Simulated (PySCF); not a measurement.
CH$_{5}$FS$_{2}$Si (SMILES C[Si](F)(S)S), singlet, at a GFN2-xTB geometry; PBE0/6-31G, IEF-PCM(toluene) in PySCF.

Here is a job for PySCF.
```python
from pyscf import gto, scf, dft, solvent

mol = gto.Mole()
mol.atom = '''
    C     1.81175633   -1.09051454    0.27013772
    Si    0.21759818   -0.08663033    0.25859588
    F    -0.08524082    0.46245363    1.74180321
    S     0.45528736    1.62735223   -1.02153377
    S    -1.55553932   -1.21530765   -0.20333868
    H     1.70741809   -1.97384945    0.89353186
    H     2.08767792   -1.41507650   -0.72860959
    H     2.63134014   -0.49595235    0.66270336
    H    -0.66678759    2.22539090   -0.64784963
    H    -1.30536228   -1.33939676   -1.49921436
'''
mol.basis = '6-31g'
mol.verbose = 4
mol.build()

mf = dft.RKS(mol)
mf.xc = 'pbe0'
mf = mf.PCM()
mf.with_solvent.method = 'IEF-PCM'
mf.with_solvent.eps = 2.3741
mf.kernel()
```

Task: Write the output that PySCF gives for this input, abridged.

Result: 
```
PySCF version 2.14.0

[INPUT] verbose = 4
[INPUT] num. atoms = 10
[INPUT] num. electrons = 66
[INPUT] charge = 0
[INPUT] spin (= nelec alpha-beta = 2S) = 0
[INPUT] symmetry False subgroup None
[INPUT] Mole.unit = angstrom
[INPUT] Symbol           X                Y                Z      unit          X                Y                Z       unit  Magmom
[...]
nuclear repulsion = 369.032563152598
number of shells = 41
number of NR pGTOs = 202
number of NR cGTOs = 67
basis = 6-31g
ecp = {}

******** <class 'pyscf.solvent._attach_solvent.PCMRKS'> ********
method = PCMRKS
initial guess = minao
damping factor = 0
level_shift factor = 0
DIIS = <class 'pyscf.scf.diis.CDIIS'>
diis_start_cycle = 1
diis_space = 8
diis_damp = 0
SCF conv_tol = 1e-09
SCF conv_tol_grad = None
SCF max_cycles = 50
direct_scf = True
direct_scf_tol = 1e-13
XC library pyscf.dft.libxc version 7.1.2
    S. Lehtola, C. Steigemann, M. J. T. Oliveira, and M. A. L. Marques,  SoftwareX 7, 1–5 (2018)
XC functionals = pbe0
    C. Adamo and V. Barone,  J. Chem. Phys. 110, 6158 (1999)
    M. Ernzerhof and G. E. Scuseria,  J. Chem. Phys. 110, 5029 (1999)
radial grids:
    Treutler-Ahlrichs [JCP 102, 346 (1995); DOI:10.1063/1.469408] (M4) radial grids

becke partition: Becke, JCP 88, 2547 (1988); DOI:10.1063/1.454033
pruning grids: <function nwchem_prune>
grids dens level: 3
symmetrized grids: False
atomic radii adjust function: <function treutler_atomic_radii_adjust>
small_rho_cutoff = 0
******** <class 'pyscf.solvent.pcm.PCM'> (In testing) ********

WARN: PCM is an experimental feature. It is still in testing.
Features and APIs may be changed in the future.

lebedev_order = 29 (302 grids per sphere)
eps = 2.3741
frozen = False
Set gradient conv threshold to 3.16228e-05
Initial guess from minao.
tot grids = 134360
PCM E_diel = -0.000215309234862563
Solvent Energy = -0.000215309234862563
init E= -1226.65418168213
[...]
PCM E_diel = -0.0124338736076884
Solvent Energy = -0.0124338736076884
cycle= 1 E= -1226.12358522667  delta_E= 0.531  |g|= 0.647  |ddm|= 2.94
[...]
PCM E_diel = -0.00375470169221591
Solvent Energy = -0.00375470169221591
cycle= 2 E= -1226.07800312258  delta_E= 0.0456  |g|= 0.887  |ddm|= 1.85
[...]
PCM E_diel = -0.00664097078527894
Solvent Energy = -0.00664097078527894
cycle= 3 E= -1226.22608622161  delta_E= -0.148  |g|= 0.107  |ddm|=    1
[...]
PCM E_diel = -0.00684300510347222
Solvent Energy = -0.00684300510347222
cycle= 4 E= -1226.22895036317  delta_E= -0.00286  |g|= 0.016  |ddm|= 0.152
[...]
PCM E_diel = -0.00690384212385854
Solvent Energy = -0.00690384212385854
cycle= 5 E= -1226.22901288487  delta_E= -6.25e-05  |g|= 0.00334  |ddm|= 0.0208
[...]
PCM E_diel = -0.00687556639712127
Solvent Energy = -0.00687556639712127
cycle= 6 E= -1226.22901582395  delta_E= -2.94e-06  |g|= 0.0013  |ddm|= 0.00583
[...]
PCM E_diel = -0.00687896740549494
Solvent Energy = -0.00687896740549494
cycle= 7 E= -1226.229016344  delta_E= -5.2e-07  |g|= 0.000103  |ddm|= 0.00202
[...]
PCM E_diel = -0.00687961250315998
Solvent Energy = -0.00687961250315998
cycle= 8 E= -1226.22901634808  delta_E= -4.08e-09  |g|= 3.12e-05  |ddm|= 0.000278
[...]
PCM E_diel = -0.00687952897932234
Solvent Energy = -0.00687952897932234
cycle= 9 E= -1226.22901634845  delta_E= -3.71e-10  |g|= 7.16e-06  |ddm|= 6.92e-05
[...]
PCM E_diel = -0.00687952549292243
Solvent Energy = -0.00687952549292243
Extra cycle  E= -1226.22901634844  delta_E= 9.09e-12  |g|= 9.15e-06  |ddm|= 2.15e-05
converged SCF energy = -1226.22901634844
```
